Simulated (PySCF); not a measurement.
Choosing a molecule for a target property.

All species are isolated and taken at one optimised geometry, non-relativistic unless stated; the electronic structure was computed with PySCF and density fitting.

Dipoles, sizes and rotational constants follow the conformer. The torsions of the flexible species, by atom-mapped SMILES:
- `[CH3:1][C:2](=[O:3])[O:4][CH2:5][F:6]`: C1–C2–O4–C5 180°, C2–O4–C5–F6 180°
- `[CH3:1][N:2]([CH3:3])[C@:4]12[CH2:5][C@H:6]1[CH2:7]2`: C1–N2–C4–C5 -87°
- `[CH3:1][O:2]/[CH:3]=[C:4](/[CH3:5])[CH2:6][Cl:7]`: C1–O2–C3–C4 -178°, C3–C4–C6–Cl7 106°
- `[N:1]#[C:2][CH2:3][CH2:4][C:5]#[C:6][CH2:7][CH:8]=[S:9]`: C2–C3–C4–C5 180°, C6–C7–C8–S9 -132°
- `[CH2:1]=[CH:2][CH2:3][CH2:4][C+:5]([CH3:6])[CH3:7]`: C1–C2–C3–C4 129°, C2–C3–C4–C5 -58°, C3–C4–C5–C6 -16°
- `[CH2:1]=[CH:2][C@@H:3]1[NH:4][C@@H:5]1[CH2:6][CH3:7]`: C1–C2–C3–N4 0°, N4–C5–C6–C7 -161°
- `[CH2:1]=[C:2](/[CH:3]=[CH:4]\[CH3:5])[CH2:6][NH2:7]`: C1–C2–C3–C4 -161°, C1–C2–C6–N7 -20°, H–N7–C6–C2 180°, H–N7–C6–C2 -61°

Question: Wanted: HOMO energy below -8 eV (PBE0/def2-SVPD) and lowest triplet excitation (Tamm–Dancoff) below 2.4 eV (TDA PBE0/def2-SVPD), at GFN2-xTB geometries. Which candidate meets both?
A. `FCOC(=O)C`
B. `CO/C=C(/C)CCl`
C. `CN(C)[C@]12C[C@H]1C2`
D. `C=C[C@@H]1N[C@@H]1CC`
E. `N#CCCC#CCC=S`
F. `C=CCC[C+](C)C`
G. `C[C@H]1C(=O)C=C(Cl)C1=O`

Answer: F. Computed values:
| species | HOMO energy | lowest triplet excitation (Tamm–Dancoff) |
| --- | --- | --- |
| C=CCC[C+](C)C | -11.62 eV | 2.25 eV |
| FCOC(=O)C | -8.50 eV | 5.36 eV |
| C[C@H]1C(=O)C=C(Cl)C1=O | -7.79 eV | 2.60 eV |
| N#CCCC#CCC=S | -6.87 eV | 1.91 eV |
| C=C[C@@H]1N[C@@H]1CC | -6.72 eV | 4.19 eV |
| CO/C=C(/C)CCl | -6.49 eV | 3.80 eV |
| CN(C)[C@]12C[C@H]1C2 | -6.11 eV | 5.71 eV |

Question: Wanted: smallest rotational constant between 1.3 GHz and 1.8 GHz (GFN2-xTB) and dipole moment below 3.2 D (PBE0/def2-SVPD), at GFN2-xTB geometries. Which candidate meets both?
A. `[C@]12(C[C@@H]1C2)N(C)C`
B. `CC(=O)OCF`
C. `N#CCCC#CCC=S`
D. `C(/C)(=C\OC)CCl`

Answer: B. Computed values:
```csv
species,smallest rotational constant,dipole moment
N#CCCC#CCC=S,0.351 GHz,3.03 D
C(/C)(=C\OC)CCl,0.940 GHz,3.30 D
CC(=O)OCF,1.732 GHz,1.37 D
[C@]12(C[C@@H]1C2)N(C)C,1.902 GHz,0.79 D
```

Question: Wanted: HOMO–LUMO gap between 4.5 eV and 5 eV (PBE0/def2-SVPD) and static isotropic polarisability above 85 au (PBE0/def2-SVPD), at GFN2-xTB geometries. Which candidate meets both?
A. `CN(C)[C@]12C[C@H]1C2`
B. `CO/C=C(/C)CCl`
C. `C=CCC[C+](C)C`
D. `C=C(/C=C\C)CN`
E. `C[C@H]1C(=O)C=C(Cl)C1=O`
F. `N#CCCC#CCC=S`
G. `CC(=O)OCF`

Answer: E. Computed values:
```
                species  HOMO–LUMO gap  static isotropic polarisability
          C=CCC[C+](C)C        3.51 eV                          82.3 au
           N#CCCC#CCC=S        4.26 eV                         109.6 au
C[C@H]1C(=O)C=C(Cl)C1=O        4.69 eV                          89.2 au
          C=C(/C=C\C)CN        5.86 eV                          86.0 au
          CO/C=C(/C)CCl        6.36 eV                          84.2 au
   CN(C)[C@]12C[C@H]1C2        6.93 eV                          76.8 au
              CC(=O)OCF        8.33 eV                          45.6 au
```

Question: Wanted: lowest singlet excitation below 4 eV (TDDFT PBE0/def2-SVPD) and electronic spatial extent ⟨r²⟩ about the centre of nuclear charge below 1300 bohr² (PBE0/def2-SVPD), at GFN2-xTB geometries. Which candidate meets both?
A. `CO/C=C(/C)CCl`
B. `C1(=O)[C@@H](C)C(=O)C=C1Cl`
C. `CC(=O)OCF`
D. `C=CCC[C+](C)C`
E. `N#CCCC#CCC=S`
F. `CN(C)[C@]12C[C@H]1C2`

Answer: D. Computed values:
| species | lowest singlet excitation | electronic spatial extent ⟨r²⟩ about the centre of nuclear charge |
| --- | --- | --- |
| N#CCCC#CCC=S | 2.44 eV | 2864 bohr² |
| C=CCC[C+](C)C | 2.56 eV | 935 bohr² |
| C1(=O)[C@@H](C)C(=O)C=C1Cl | 3.01 eV | 1389 bohr² |
| CO/C=C(/C)CCl | 5.62 eV | 1240 bohr² |
| CN(C)[C@]12C[C@H]1C2 | 5.83 eV | 769 bohr² |
| CC(=O)OCF | 5.94 eV | 650 bohr² |

Time and hardware: 8 timed runs behind this (TDDFT PBE0/def2-SVPD; inputs of 11 to 20 atoms) took 13 s to 1.7 min of wall time each (median 42 s), on one thread of various AMD EPYC, Arm Neoverse and Intel Xeon processors (where recorded). Some hosts were shared with other jobs.
